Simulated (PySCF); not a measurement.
**Rn: excitation energy**

Rn [Rn] (1S) → Rn [Xe] 4f14 5d10 6s1 6p6 7s1 (3S), as a difference of total energies. All numbers are calculated (PySCF 2.14, scalar relativity through the core potential, in aug-cc-pwCVTZ-PP with ECP60MDF). Correlated levels: valence: 5s2 5p6 5d10 frozen. The calculations carry no spin-orbit coupling.

```tsv
method	excitation energy (eV)
UHF	24.642
MP2 (valence)	23.326
SCS-MP2 (valence)	23.175
CCSD (valence)	20.498
CCSD(T) (valence)	18.301
```

Problem. How much does correlation contribute at CCSD(T) (valence)?

Solution. 18.301 − (24.642) = -6.341 eV, measured against UHF.

The upper state lies above the first ionisation limit, where it may autoionise and the basis confines it. A Rydberg-like electron needs more diffuse functions than a valence basis has.

The promoted electron is Rydberg-like, and one or two diffuse shells describe it only roughly, which tends to raise the upper state.

The coupled-cluster amplitudes are large for the upper state (T1 above 0.03 or a double amplitude above 0.15), so a single reference is strained.
